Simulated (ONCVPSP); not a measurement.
Building the ONCV potential for La (Z = 57) (PBEsol, scalar-relativistic).

ONCVPSP 4.0.1 was run on this input:

```
# ATOM AND REFERENCE CONFIGURATION
# atsym  z   nc   nv     iexc    psfile
  La 57.00    9    4  -116133      upf
#
#   n    l    f
    1    0    2.00
    2    0    2.00
    2    1    6.00
    3    0    2.00
    3    1    6.00
    3    2   10.00
    4    0    2.00
    4    1    6.00
    4    2   10.00
    5    0    2.00
    5    1    6.00
    5    2    1.00
    6    0    2.00
#
# PSEUDOPOTENTIAL AND OPTIMIZATION
# lmax
    3
#
#   l,   rc,      ep,       ncon, nbas, qcut
    0    2.20    0.00    4    7    4.60
    1    2.55    0.00    3    6    6.20
    2    3.60    0.00    5   10    5.10
    3    3.35    0.26    5   10    3.50
#
# LOCAL POTENTIAL
# lloc, lpopt,  rc(5),   dvloc0
    4    5    1.40    0.00
#
# VANDERBILT-KLEINMAN-BYLANDER PROJECTORs
# l, nproj, debl
    0    3    2.70
    1    3    3.90
    2    2    1.10
    3    3    3.70
#
# MODEL CORE CHARGE
# icmod, fcfact, rcfact
    2    0.15    1.00
#
# LOG DERIVATIVE ANALYSIS
# epsh1, epsh2, depsh
   -3.00    5.00    0.02
#
# OUTPUT GRID
# rlmax, drl
    6.00    0.01
#
# TEST CONFIGURATIONS
# ncnf
    4
# nvcnf
#   n    l    f
    4
    5    0    2.00
    5    1    6.00
    5    2    1.00
    6    0    1.00
#
    4
    5    0    2.00
    5    1    6.00
    5    2    1.00
    6    0    0.00
#
    4
    5    0    2.00
    5    1    6.00
    5    2    0.00
    6    0    0.00
#
    5
    5    0    2.00
    5    1    6.00
    5    2    0.00
    6    0    2.00
    6    1    1.00
#
```

Command:

```bash
oncvpsp.x < La.dat > La.out
```

The program printed (shortened: citation, most of the input echo, consistency checks and plot data are left out):

```
ONCVPSP  (Optimized Norm-Conservinng Vanderbilt PSeudopotential)
scalar-relativistic version 4.0.1

#   n    l    f        energy (Ha)
    1    0    2.00    -1.4234712E+03
    2    0    2.00    -2.2661390E+02
    2    1    6.00    -2.0313106E+02
    3    0    2.00    -4.8462312E+01
    3    1    6.00    -4.0964817E+01
    3    2   10.00    -3.0187043E+01
    4    0    2.00    -9.7797262E+00
    4    1    6.00    -7.3411762E+00
    4    2   10.00    -3.8134815E+00
    5    0    2.00    -1.4313161E+00
    5    1    6.00    -8.2316012E-01
    5    2    1.00    -1.1402178E-01
    6    0    2.00    -1.3616429E-01

Reference configufation results
  iterations    25
  all-electron total energy (Ha)   -8.49000440D+03

Begin loop to  construct optimized pseudo wave functions
and semi-local pseudopoentials for all angular momenta

   Wellstate for l =  0  n =  8
     eigenvalue =   2.5638
     asymptotic potential =   3.0638
     half-point radius =  4.3161

Calculating optimized projector #   1

 for l=   0

    Fraction of norm inside rc  0.893538
    Optimizing pswf for qcut=   4.61 a_B^-1,  ecut=  10.61 Ha
    Residual kinetic energy error=  1.61D-04 Ha

    Energy error per electron        Cutoff
         Ha          eV             Ha
         0.01000     0.27211        6.81
         0.00100     0.02721        8.98
         0.00010     0.00272       13.06
         0.00001     0.00027       25.97

Calculating optimized projector #   2

 for l=   0

    Fraction of norm inside rc  0.049756
    Optimizing pswf for qcut=   4.61 a_B^-1,  ecut=  10.61 Ha
    Residual kinetic energy error=  8.40D-05 Ha

    Energy error per electron        Cutoff
         Ha          eV             Ha
         0.01000     0.27211        5.18
         0.00100     0.02721        8.26
         0.00010     0.00272       10.78
         0.00001     0.00027       20.97

Calculating optimized projector #   3

 for l=   0

    Fraction of norm inside rc  0.126874
    Optimizing pswf for qcut=   4.61 a_B^-1,  ecut=  10.61 Ha
    Residual kinetic energy error=  2.52D-03 Ha

    Energy error per electron        Cutoff
         Ha          eV             Ha
         0.01000     0.27211        8.94
         0.00100     0.02721       12.14
         0.00010     0.00272       24.90
         0.00001     0.00027       39.31

   Wellstate for l =  1  n =  8
     eigenvalue =   3.0768
     asymptotic potential =   3.5768
     half-point radius =  4.2661

   Wellstate for l =  1  n = 10
     eigenvalue =   6.9768
     asymptotic potential =   7.4768
     half-point radius =  4.3355

Calculating optimized projector #   1

 for l=   1

    Fraction of norm inside rc  0.881989
    Optimizing pswf for qcut=   6.21 a_B^-1,  ecut=  19.27 Ha
    Residual kinetic energy error=  4.52D-08 Ha

    Energy error per electron        Cutoff
         Ha          eV             Ha
         0.01000     0.27211        4.12
         0.00100     0.02721       10.11
         0.00010     0.00272       12.91
         0.00001     0.00027       15.06

Calculating optimized projector #   2

 for l=   1

    Fraction of norm inside rc  0.170782
    Optimizing pswf for qcut=   6.21 a_B^-1,  ecut=  19.27 Ha
    Residual kinetic energy error=  2.04D-06 Ha

    Energy error per electron        Cutoff
         Ha          eV             Ha
         0.01000     0.27211        8.98
         0.00100     0.02721       13.26
         0.00010     0.00272       16.08
         0.00001     0.00027       18.33

Calculating optimized projector #   3

 for l=   1

    Fraction of norm inside rc  0.115198
    Optimizing pswf for qcut=   6.21 a_B^-1,  ecut=  19.27 Ha
    Residual kinetic energy error=  3.97D-05 Ha

    Energy error per electron        Cutoff
         Ha          eV             Ha
         0.01000     0.27211       13.23
         0.00100     0.02721       14.95
         0.00010     0.00272       17.07
         0.00001     0.00027       35.14

   Wellstate for l =  2  n =  7
     eigenvalue =   0.9860
     asymptotic potential =   1.4860
     half-point radius =  6.1411

Calculating optimized projector #   1

 for l=   2

    Fraction of norm inside rc  0.734390
    Optimizing pswf for qcut=   5.10 a_B^-1,  ecut=  12.98 Ha
    Residual kinetic energy error=  8.33D-10 Ha

    Energy error per electron        Cutoff
         Ha          eV             Ha
         0.01000     0.27211        4.16
         0.00100     0.02721        5.84
         0.00010     0.00272        7.24
         0.00001     0.00027        8.47

Calculating optimized projector #   2

 for l=   2

    Fraction of norm inside rc  0.308755
    Optimizing pswf for qcut=   5.10 a_B^-1,  ecut=  12.98 Ha
    Residual kinetic energy error=  5.11D-09 Ha

    Energy error per electron        Cutoff
         Ha          eV             Ha
         0.01000     0.27211        5.11
         0.00100     0.02721        6.77
         0.00010     0.00272        8.30
         0.00001     0.00027        9.84

WARNING wellstate: localized bound state found for n= 4 l= 3
WARNING this state with energy -0.16127529
WARNING will be used for the first projector

   Wellstate for l =  3  n =  9
     eigenvalue =   3.5387
     asymptotic potential =   4.0387
     half-point radius =  5.9776

   Wellstate for l =  3  n = 11
     eigenvalue =   7.2387
     asymptotic potential =   7.7387
     half-point radius =  5.4791

Calculating optimized projector #   1

 for l=   3

    Fraction of norm inside rc  0.985582
    Optimizing pswf for qcut=   3.50 a_B^-1,  ecut=   6.14 Ha
    Residual kinetic energy error=  8.27D-02 Ha

    Energy error per electron        Cutoff
         Ha          eV             Ha
         0.01000     0.27211       27.43
         0.00100     0.02721       36.96
         0.00010     0.00272       40.39
         0.00001     0.00027       48.79

Calculating optimized projector #   2

 for l=   3

    Fraction of norm inside rc  0.194195
    Optimizing pswf for qcut=   3.50 a_B^-1,  ecut=   6.14 Ha
    Residual kinetic energy error=  9.12D-02 Ha

    Energy error per electron        Cutoff
         Ha          eV             Ha
         0.01000     0.27211       24.69
         0.00100     0.02721       44.49
         0.00010     0.00272       48.45
         0.00001     0.00027       57.01

Calculating optimized projector #   3

 for l=   3

    Fraction of norm inside rc  0.153504
    Optimizing pswf for qcut=   3.50 a_B^-1,  ecut=   6.14 Ha
    Residual kinetic energy error=  1.80D+00 Ha

    Energy error per electron        Cutoff
         Ha          eV             Ha
         0.01000     0.27211       12.90
         0.00100     0.02721       50.25
         0.00010     0.00272       56.83
         0.00001     0.00027       65.47

Construct Vanderbilt / Kleinmman-Bylander projectors

B matrix Hermiticity error, ll=   0
   1   2    8.7704E-05
   1   3    3.5590E-04
   2   3   -9.4313E-05

  Orthonormal projector coefficients  1.2734E+01  3.0763E+00  5.1376E-01

B matrix Hermiticity error, ll=   1
   1   2    2.8593E-04
   1   3    5.0322E-04
   2   3   -2.2918E-04

  Orthonormal projector coefficients  9.4214E+00  2.3272E+00  2.6584E-01

B matrix Hermiticity error, ll=   2
   1   2   -4.7903E-05

  Orthonormal projector coefficients  3.6330E+00  3.4399E-01

B matrix Hermiticity error, ll=   3
   1   2    2.8381E-04
   1   3    4.2799E-04
   2   3   -9.8810E-05

  Orthonormal projector coefficients  5.0283E+00  3.5355E+00 -2.0619E+00

Model core correction analysis
  based on d2Exc/dn_idn_j

d2excae - all-electron derivatives

   -2.564352D-02   -2.237862D-02   -9.092977D-03   -1.748658D-03
   -2.237870D-02   -2.225854D-02   -1.253267D-02   -2.804633D-03
   -9.092905D-03   -1.253241D-02   -1.752650D-02   -1.362842D-02
   -1.748575D-03   -2.804297D-03   -1.362363D-02   -2.344194D-02

d2excps - pseudofunction derivatives with no core correction

   -3.354659D-02   -2.703526D-02   -1.033382D-02   -2.575367D-03
   -2.703610D-02   -2.509797D-02   -1.325555D-02   -3.303486D-03
   -1.033395D-02   -1.325528D-02   -1.767748D-02   -1.375275D-02
   -2.575504D-03   -3.303188D-03   -1.374797D-02   -2.352365D-02

rms 2nd derivative error    2.738007E-03

amplitude prefactor, scale prefactor
    7.5200    1.1960

d2excps - pseudofunction derivatives with core correction

   -2.461343D-02   -2.201043D-02   -9.485344D-03   -1.704955D-03
   -2.201045D-02   -2.206065D-02   -1.277443D-02   -2.818354D-03
   -9.485276D-03   -1.277416D-02   -1.765176D-02   -1.366251D-02
   -1.704856D-03   -2.818014D-03   -1.365773D-02   -2.343964D-02

rms 2nd derivative error    3.371219E-04

Pseudoatom total energy  -31.865656

Diagnostic tests using Vanderbilt-Kleinman-Bylander pseudopotentials
  1 or more projectors used as specified by nproj input data

   l    rcore       rmatch      e in        delta e   norm test  slope test

   0   2.2095156   2.2766012  -1.4313161  -0.0000003   1.0001056   1.0001066
   0   2.2095156   2.2766012  -0.1361643   0.0000016   1.0000296   1.0000262
   0   2.2095156   2.2766012   2.5638357   0.0000269   1.0003389   1.0003389

   1   2.5506367   2.6280795  -0.8231601  -0.0000014   1.0000514   1.0000539
   1   2.5506367   2.6280795   3.0768399   0.0000189   1.0001941   1.0001941
   1   2.5506367   2.6280795   6.9768399   0.0002787   1.0002917   1.0002917

   2   3.6085397   3.7181028  -0.1140218  -0.0000001   1.0000210   1.0000236
   2   3.6085397   3.7181028   0.9859782   0.0000062   1.0000704   1.0000704

   3   3.3585801   3.4605539  -0.1612753  -0.0000001   0.9996148   0.9996173
run_diag: lschvkbbe ERROR   2   7   3  60  3.53872471E+00  3.94259718E+00
   3   3.3585801   3.4605539   3.5387247   0.4038725   0.1720162   0.5519472
run_diag: lschvkbbe ERROR   3   8   3  60  7.23872470E+00  8.01259717E+00
   3   3.3585801   3.4605539   7.2387247   0.7738725   0.3701256   1.9561403

 Testing for bound ghosts
   n   l    E NL Schr. Eq   E Basis Diag.   E Cutoff

   1   0       -1.431316       -1.431315     54.04
   2   0       -0.136163       -0.096625     54.04

   2   1       -0.823162       -0.823158     34.39

   3   2       -0.114022       -0.113860     42.58

   4   3       -0.161275       -0.161237     65.78

 Testing for highly-localized positive-energy ghosts
       l    <radius>/rc     E Basis Diag.   E Cutoff

       0        0.169093        3.223454     54.04  WARNING - GHOST(+)

       1        0.610773        9.024130     34.39  WARNING - GHOST(+)

Test configuration 0

   n   l     f        eae           eps        diff
   1   0  2.0000-1423.47120850
   2   0  2.0000 -226.61389633
   2   1  6.0000 -203.13106047
   3   0  2.0000  -48.46231154
   3   1  6.0000  -40.96481728
   3   2 10.0000  -30.18704293
   4   0  2.0000   -9.77972624
   4   1  6.0000   -7.34117624
   4   2 10.0000   -3.81348155
   5   0  2.0000   -1.43131611   -1.43131639   -2.82D-07
   5   1  6.0000   -0.82316012   -0.82316155   -1.43D-06
   5   2  1.0000   -0.11402178   -0.11402184   -6.19D-08
   6   0  2.0000   -0.13616429   -0.13616267    1.62D-06

    Total energies and differences
      AE_ref= -8.49000440D+03  AE_tst= -8.49000440D+03  dif=  0.00D+00
      PS_ref= -3.18656561D+01  PS_tst= -3.18656561D+01  dif= -3.55D-15
      PSP excitation error=  3.55D-15

Test configuration 1

   n   l     f        eae           eps        diff
   1   0  2.0000-1423.68818955
   2   0  2.0000 -226.83009666
   2   1  6.0000 -203.34729219
   3   0  2.0000  -48.67852976
   3   1  6.0000  -41.18103484
   3   2 10.0000  -30.40322640
   4   0  2.0000   -9.99566334
   4   1  6.0000   -7.55704826
   4   2 10.0000   -4.02918585
   5   0  2.0000   -1.64585206   -1.64620720   -3.55D-04
   5   1  6.0000   -1.03697154   -1.03707325   -1.02D-04
   5   2  1.0000   -0.31344216   -0.31336745    7.47D-05
   6   0  1.0000   -0.30768502   -0.30772400   -3.90D-05

    Total energies and differences
      AE_ref= -8.49000440D+03  AE_tst= -8.48978392D+03  dif=  2.20D-01
      PS_ref= -3.18656561D+01  PS_tst= -3.16451253D+01  dif=  2.21D-01
      PSP excitation error= -5.01D-05

Test configuration 2

   n   l     f        eae           eps        diff
   1   0  2.0000-1423.94212535
   2   0  2.0000 -227.08295197
   2   1  6.0000 -203.60018336
   3   0  2.0000  -48.93130754
   3   1  6.0000  -41.43381071
   3   2 10.0000  -30.65597537
   4   0  2.0000  -10.24775846
   4   1  6.0000   -7.80901341
   4   2 10.0000   -4.28084273
   5   0  2.0000   -1.89461073   -1.89552608   -9.15D-04
   5   1  6.0000   -1.28345931   -1.28373452   -2.75D-04
   5   2  1.0000   -0.53877599   -0.53858168    1.94D-04

    Total energies and differences
      AE_ref= -8.49000440D+03  AE_tst= -8.48938526D+03  dif=  6.19D-01
      PS_ref= -3.18656561D+01  PS_tst= -3.12463239D+01  dif=  6.19D-01
      PSP excitation error= -1.95D-04

Test configuration 3

   n   l     f        eae           eps        diff
   1   0  2.0000-1424.33436387
   2   0  2.0000 -227.47919447
   2   1  6.0000 -203.99620033
   3   0  2.0000  -49.32533075
   3   1  6.0000  -41.82783096
   3   2 10.0000  -31.05055195
   4   0  2.0000  -10.63779778
   4   1  6.0000   -8.19867327
   4   2 10.0000   -4.66989787
   5   0  2.0000   -2.26795020   -2.26740311    5.47D-04
   5   1  6.0000   -1.64508459   -1.64468813    3.96D-04

    Total energies and differences
      AE_ref= -8.49000440D+03  AE_tst= -8.48869041D+03  dif=  1.31D+00
      PS_ref= -3.18656561D+01  PS_tst= -3.05517430D+01  dif=  1.31D+00
      PSP excitation error=  7.03D-05

Test configuration 4

   n   l     f        eae           eps        diff
   1   0  2.0000-1423.58501735
   2   0  2.0000 -226.73172929
   2   1  6.0000 -203.24862426
   3   0  2.0000  -48.57918047
   3   1  6.0000  -41.08167453
   3   2 10.0000  -30.30426710
   4   0  2.0000   -9.89510549
   4   1  6.0000   -7.45646005
   4   2 10.0000   -3.92874504
   5   0  2.0000   -1.54032954   -1.53897137    1.36D-03
   5   1  6.0000   -0.92537293   -0.92485986    5.13D-04
   6   0  2.0000   -0.17978928   -0.17967230    1.17D-04
   6   1  1.0000   -0.07952223   -0.07957718   -5.50D-05

    Total energies and differences
      AE_ref= -8.49000440D+03  AE_tst= -8.48991888D+03  dif=  8.55D-02
      PS_ref= -3.18656561D+01  PS_tst= -3.17802218D+01  dif=  8.54D-02
      PSP excitation error=  8.51D-05
```

The run took about 6.8 s on one core of a shared server CPU.
